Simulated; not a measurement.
`N[SiH2][CH2][GeH3]` + `[OH][GeH3]` → `N[SiH2][O][GeH3]` + `[CH3][GeH3]`  (ligand exchange at the Si–C bond)

Calculated with an electronic-structure code (gas phase, PBE0-D4/def2-TZVP geometries, no zero-point term in ΔE). CBS: MP2 limit from def2 TZ/QZ plus the TZ coupled-cluster correction, frozen cores. Functionals use def2-TZVPP. For Ge outer-core shells are correlated without core-valence functions, which leaves a few kJ/mol of doubt a bond. Scalar relativity is left out up to krypton. Each species was taken in one conformer, which may not be the lowest.

`N[SiH2][CH2][GeH3]`:

Cartesian coordinates in Å:
```
N 1.539 0.804 -1.132
Si 1.302 0.172 0.447
C -0.471 0.096 1.041
Ge -1.685 -0.713 -0.263
H 1.347 0.250 -1.951
H 1.446 1.787 -1.324
H 1.835 -1.217 0.442
H 2.088 1.021 1.384
H -0.843 1.099 1.271
H -0.516 -0.488 1.966
H -1.057 -1.992 -0.851
H -3.030 -1.086 0.388
H -1.955 0.266 -1.419
```

`[OH][GeH3]`:

Z-matrix (Å, degrees):
```
Ge
O 1 1.783
H 1 1.531 2 104.3
H 1 1.541 2 109.9 3 119.6
H 1 1.541 2 109.9 3 -119.6
H 2 0.959 1 112.7 3 180.0
```

`N[SiH2][O][GeH3]`:

```xyz
11

N     1.552    1.812    0.352
Si    0.099    1.024   -0.061
O     0.153   -0.603    0.114
Ge   -0.989   -1.932   -0.153
H     2.356    1.757   -0.252
H     1.827    1.910    1.316
H    -0.963    1.564    0.829
H    -0.185    1.341   -1.486
H    -0.232   -3.211    0.224
H    -2.216   -1.720    0.751
H    -1.403   -1.941   -1.635
```

`[CH3][GeH3]`:

```xyz
8

C    -0.685    0.611   -0.480
Ge    0.606   -0.541    0.425
H    -0.911    0.219   -1.472
H    -1.611    0.664    0.093
H    -0.283    1.619   -0.587
H     0.043   -1.966    0.573
H     0.924    0.007    1.828
H     1.917   -0.614   -0.379
```

(1) Is it downhill or uphill in electronic energy at CCSD(T)/CBS, and by how much? (Estimate.)

(2) What do these levels give: r2SCAN-D4, ωB97X-V, ωB97M-V, PBE, r2SCAN, MP2/def2-QZVPP? (Estimate.)

Largest T1 diagnostic among the species: 0.012.

## Answers

(1) The calculation gave: Downhill: ΔE = -28.0 kcal/mol.

(2) The calculation gave: r2SCAN-D4 -28.3, ωB97X-V -28.2, ωB97M-V -28.0, PBE -26.1, r2SCAN -28.5, MP2/def2-QZVPP -28.4 kcal/mol.

In def2-TZVPP, CCSD(T) changes the Hartree–Fock value by +5.1 kcal/mol (the triples alone add +0.7 kcal/mol) and MP2 changes it by +5.1 kcal/mol. From PBE to PBE0 (25 % exact exchange), in def2-TZVPP and without D4, ΔE moves by −0.9 kcal/mol.

Wall times of runs on species here (6 to 13 atoms): PBE0-D4/def2-TZVPP single point (4 runs), 0.4 to 3.4 s each on 2 to 4 threads; B97M-V/def2-TZVPP single point (2 runs), 1.1 to 8 s each on 2 to 4 threads; wB97M-V/def2-TZVPP single point (4 runs), 1.3 to 13 s each on 2 to 4 threads; PBE0-D4/def2-TZVP relaxation (4 runs), 2.2 to 55 s each on 2 to 4 threads; CCSD(T)/def2-QZVPP single point, 29 s on 4 threads; CCSD(T)/def2-TZVPP single point (4 runs), 2.5 s to 3.9 min each on 2 to 4 threads. They ran on Arm Neoverse V2 or Intel Xeon 6975P-C (where recorded). Some hosts were shared with other jobs. The program was a development build.
